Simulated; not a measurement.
Reactions of CH7SbSi (`[SiH3][CH2][SbH2]`).

Calculated with an electronic-structure code (gas phase, PBE0-D4/def2-TZVP geometries, no zero-point term in ΔE). CBS: MP2 limit from def2 TZ/QZ plus the TZ coupled-cluster correction, frozen cores. This one scheme is used for every species. Functionals use def2-TZVPP. def2 core potentials past Kr. For Mg, Sb, Sn outer-core shells are correlated without core-valence functions, which leaves a few kJ/mol of doubt a bond. Each species was taken in one conformer, which may not be the lowest. Close contacts that the SMILES don't draw, and that count in the energies: Cl···B 2.28 Å in `B[SiH2][SiH2]Cl`.

```csv
reaction,PBE0-D4 (eV),ωB97M-V (eV)
`[SiH3][CH2][SbH2]` + `C[S][Mg][OH]` → `C[S][Mg][O][SiH3]` + `[CH3][SbH2]`,-1.12,-1.18
`[SiH3][CH2][SbH2]` + `[NH2][Al]([NH2])[F]` → `[NH2][Al]([F])[NH][SiH3]` + `[CH3][SbH2]`,-0.50,-0.54
`[SiH3][CH2][SbH2]` + `CB(O)CN` → `[OH][SbH][CH2][SiH3]` + `CBCN`,1.43,1.41
`[SiH3][CH2][SbH2]` + `N=C1C[SiH2]1` → `[SiH3]/N=C1\C[SiH2]1` + `[CH3][SbH2]`,-0.28,-0.30
`[SiH3][CH2][SbH2]` + `B[SiH2][SiH2]Cl` → `Cl[SiH2][SbH2]` + `B[SiH2]C[SiH3]`,-0.44,-0.52
`[SiH3][CH2][SbH2]` + `CBCF` → `CB[CH2][SbH2]` + `FC[SiH3]`,-0.09,-0.07
`[SiH3][CH2][SbH2]` + H₂ → `[SbH3]` + `C[SiH3]`,-0.45,-0.46
`[SiH3][CH2][SbH2]` + `C=N[SiH](N)O` → `N[SiH](O)[SbH2]` + `C=NC[SiH3]`,0.60,0.76
`[SiH3][CH2][SbH2]` + `[Cl][SnH3]` → `[SiH3][CH2][SnH2][Cl]` + `[SbH3]`,-0.15,-0.16
`[SiH3][CH2][SbH2]` + `CB(F)F` → `FB(F)[CH2][SbH2]` + `C[SiH3]`,-0.08,-0.08
```

Problem. Give the CCSD(T)/CBS values in the same order. (Estimate.)

Solution. The calculation gave: -1.21, -0.52, 1.35, -0.28, -0.52, -0.10, -0.34, 0.78, -0.17, -0.06 eV.

Largest T1 diagnostic: 0.014, for `[SiH3]/N=C1\C[SiH2]1`.

Wall times of runs on species here (2 to 13 atoms): PBE0-D4/def2-TZVPP single point (27 runs), 0.05 to 6 s each on 2 to 4 threads; PBE0-D4/def2-TZVP vibrational analysis (20 runs), 0.15 s to 3.5 min each on 2 to 4 threads, plus one NVIDIA H100 GPU for one of the runs. They ran on various AMD EPYC, Arm Neoverse and Intel Xeon processors (where recorded). Some hosts and some GPUs were shared, and the program was a development build.
